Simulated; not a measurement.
Values are calculated unless marked as measured or tabulated.
Exchange energies: the exact (Fock) value of the Kohn-Sham orbitals and density-functional approximations, as 100 (|E| - |E exact|)/|E exact|, negative where the magnitude is too small. Species: Ca [Ar] 4s2; Rg [Rn] 5f14 6d10 7s1; Mg2+ [Ne]; Cu [Ar] 3d10 4s1. Level of theory: non-relativistic Kohn-Sham, PBE, spin-polarised, spherical densities, point nucleus (a radial shooting solver on a logarithmic mesh with Libxc functionals). Every spin shell is full or empty, so the densities are truly spherical. Functionals are evaluated on that one density, not self-consistently.

| functional | Ca | Rg | Mg2+ | Cu |
|---|---|---|---|---|
| exact (hartree) | -35.1892 | -586.915 | -15.6336 | -65.5486 |
| LDA | -7.36 | -3.29 | -8.67 | -5.62 |
| RPBE | -0.02 | -0.26 | +0.16 | +0.37 |
| PW86 | +0.45 | -0.52 | +0.63 | +0.68 |
| OPTX | +0.16 | +2.24 | +0.04 | +1.11 |
| WC | -1.42 | -0.56 | -1.73 | -0.60 |
| AM05 | -6.54 | -3.15 | -7.40 | -5.07 |
| B86b | +0.11 | -0.05 | +0.13 | +0.58 |
| EV93 | +0.90 | -0.61 | +1.75 | +0.71 |
| APBE | +0.59 | +0.15 | +0.66 | +0.98 |
| r2SCAN | -0.02 | -0.27 | +0.18 | +0.34 |

Cost: 4 timed runs behind this needed 0.09 to 0.35 s of wall time each, on one thread (processor not recorded).
